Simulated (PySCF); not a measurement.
Compound: C6H8O4.
Geometry (GFN2-xTB, Å), atoms numbered from 1 in this order:
```
atom  x, y, z in Å
C1    -2.2321    0.6276    0.0563
C2    -1.0264    0.0549   -0.6777
C3    -0.1429   -0.8099    0.2276
C4     0.5897   -0.0221    1.3103
O5     1.4121    0.9707    0.7171
C6     2.0674    0.6359   -0.4058
O7     2.7030    1.4416   -1.0188
C8     1.9661   -0.8383   -0.8603
O9     2.8521   -1.3678   -1.4637
O10    0.8418   -1.4978   -0.5488
H11   -2.8783    1.1411   -0.6500
H12   -1.9285    1.3446    0.8144
H13   -2.8044   -0.1647    0.5330
H14   -0.4320    0.8669   -1.1036
H15   -1.3620   -0.5764   -1.5031
H16   -0.7418   -1.6049    0.6847
H17   -0.0980    0.5107    1.9678
H18    1.2054   -0.7057    1.9090
```

NICS is the negative of the GIAO shielding at a point without a nucleus: at the ring centre (0) and 1 Å above and below it (1); zz is the component along the ring normal. Level: GIAO PBE0/pcSseg-1 (PySCF, non-relativistic, gas phase) on the GFN2-xTB geometry, one conformer.

Ring bond lengths (Å), with Mayer bond orders in brackets: C3–C4 1.526 (1.02), C4–O5 1.419 (0.85), O5–C6 1.343 (1.05), C6–C8 1.546 (0.88), C8–O10 1.340 (1.07), O10–C3 1.430 (0.82).

Task: What do the NICS probes read (ppm)?

Result: 
```json
{"ring": "C3–C4–O5–C6–C8–O10", "type": "6-membered ring with 2 O; formal bonds all single", "NICS(0)": "-0.9", "NICS(1), two faces": "-1.5 / -2.7", "NICS(1)zz, two faces": "-0.2 / -3.6", "rms pucker (Å)": "0.24", "centre to ring atoms, mean (Å)": "1.39"}
```

Task: What can be read from them?

Result: 
- C3–C4–O5–C6–C8–O10: mean NICS(1)zz -1.9 ppm, near zero. C3, C4 have four or more neighbours, so the value isn't read as a sign of a π ring current. The two faces differ by 3.4 ppm, so no symmetry operation interchanges them.

Task: At the first NICS(1) probe listed for ring C3–C4–O5–C6–C8–O10, 1 Å off the ring, what do the in-plane components average?

Result: The isotropic value is a third of the trace: (3 × -1.5 − (-0.2))/2 = -2.1 ppm.

Task: Give the inner angles of the rings and the Hirshfeld charges of the ring atoms.

Result: 
- C3–C4–O5–C6–C8–O10: C3 107.6° (+0.048 e), C4 110.0° (+0.006 e), O5 117.3° (-0.099 e), C6 116.9° (+0.196 e), C8 117.1° (+0.194 e), O10 117.8° (-0.099 e); sum 686.8° against 720° for a flat convex ring.

Task: What are the shieldings of the ring atoms and their hydrogens in the same run (means over atoms taken as equivalent)?

Result: 
```json
{"atoms": "C3", "environment": "sp3 carbon bound to oxygen", "σ isotropic (ppm)": "106.1", "principal values of the symmetric part, first atom (ppm)": "81.6, 99.9, 136.6"}
{"atoms": "C4", "environment": "sp3 carbon bound to oxygen", "σ isotropic (ppm)": "119.8", "principal values of the symmetric part, first atom (ppm)": "98.8, 106.7, 153.9"}
{"atoms": "O5", "environment": "ester single-bonded oxygen", "σ isotropic (ppm)": "133.6", "principal values of the symmetric part, first atom (ppm)": "-76.1, 224.3, 252.8"}
{"atoms": "C6", "environment": "ester carbonyl carbon", "σ isotropic (ppm)": "27.2", "principal values of the symmetric part, first atom (ppm)": "-75.2, 69.7, 87.1"}
{"atoms": "C8", "environment": "ester carbonyl carbon", "σ isotropic (ppm)": "28.4", "principal values of the symmetric part, first atom (ppm)": "-75.2, 70.8, 89.5"}
{"atoms": "O10", "environment": "ester single-bonded oxygen", "σ isotropic (ppm)": "91.4", "principal values of the symmetric part, first atom (ppm)": "-86.9, 156.2, 204.9"}
{"atoms": "H16", "environment": "methine hydrogen", "σ isotropic (ppm)": "27.58", "principal values of the symmetric part, first atom (ppm)": "23.8, 27.8, 31.1"}
{"atoms": "H17", "environment": "methylene hydrogen", "σ isotropic (ppm)": "27.19", "principal values of the symmetric part, first atom (ppm)": "24.2, 26.4, 31.0"}
{"atoms": "H18", "environment": "methylene hydrogen", "σ isotropic (ppm)": "27.13", "principal values of the symmetric part, first atom (ppm)": "23.1, 25.9, 32.4"}
```

Cost: the PBE0/pcSseg-1 NMR shielding run behind this (18 atoms in its input) took 36 s (wall time) on one thread of Arm Neoverse V1, with a peak memory of 0.94 GiB. The host was shared with other jobs, which can slow a run.
